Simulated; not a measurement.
The numbers below are computed, except where a source is named.
Ionisation of the berkelium ion Bk+, [Rn] 5f9 7s1, to Bk2+, [Rn] 5f9, under several functionals. Scalar-relativistic Kohn-Sham, spin-polarised, spherical densities, finite nucleus; open shells are filled with parallel spins first (spin-orbit coupling, left out, can overturn this in heavy ions); a radial shooting solver on a logarithmic mesh with Libxc functionals.

\begin{tabular}{lrrrrrr}
functional & E(Bk+) (hartree) & Exc (hartree) & IE (eV) & -e(HOMO) (eV) & <r> HOMO (bohr) & IE error (eV) \\ \hline
SOGGA & -32039.7161 & -511.5959 & 12.343 & 8.332 & 1.259 & +0.443 \\
MS2 meta-GGA & -32047.5124 & -517.7896 & 12.377 & 8.308 & 1.261 & +0.477 \\
LDA (Slater exchange, VWN5 correlation) & -32032.5269 & -504.4932 & 12.722 & 8.742 & 1.261 & +0.822 \\
BLYP & -32049.3437 & -521.1091 & 12.512 & 8.242 & 1.271 & +0.612 \\
exchange-only PBE & -32041.9274 & -513.6621 & 12.130 & 7.078 & 1.275 & +0.230 \\
\end{tabular}

NIST Atomic Spectra Database: 11.9 eV (semi-empirical). Closest: exchange-only PBE. The Delta-SCF values span 0.59 eV, the total energies 16.82 hartree. The highest occupied level is 5f. Open shells are spherical and high-spin; term and fine-structure splittings are not resolved. Spin-orbit splitting is averaged out at the scalar-relativistic level.

Time and hardware: 10 timed runs behind this took 0.35 to 0.41 s of wall time each (median 0.36 s), on one thread (processor not recorded).
